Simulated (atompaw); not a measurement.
# Building the PAW (atompaw) potential for promethium (PBE, scalar-relativistic).

* Element: promethium
* Generator: atompaw 4.2.0.5
* Type: PAW
* Functional: PBE
* Relativity: scalar-relativistic
* Frozen core: [Kr] 4d10
* Valence charge: 15
* Reference configuration: 4f5 5s2 5p6 5d0 6s2 6p0
* Partial waves: 5s (bound): rc 2.60 bohr; 6s (bound): rc 3.00 bohr; 5p (bound): rc 2.90 bohr; 6p (bound, empty): rc 2.85 bohr; 5d (bound, empty): rc 3.00 bohr; 5d channel at 4.95 Ry: rc 3.00 bohr; 4f (bound): rc 0.80 bohr; 4f channel at 2.1 Ry: rc 0.80 bohr
* Local potential: bessel scheme, radius 2.40 bohr
* Core correction: smooth core density matched at 1.65 bohr
* Augmentation charge: sinc compensation charge, radius 2.85 bohr; PAW radius 3.00 bohr; waves and projectors: custom polynom2 7 10 vanderbiltortho

Is a potential produced?

No. atompaw 4.2.0.5 stopped with "atompaw: The overlap operator has at least one negative eigenvalue!": the overlap operator built from these waves and projectors is not positive definite.

The atompaw run behind this lasted 18 s of wall time on one thread (processor not recorded).
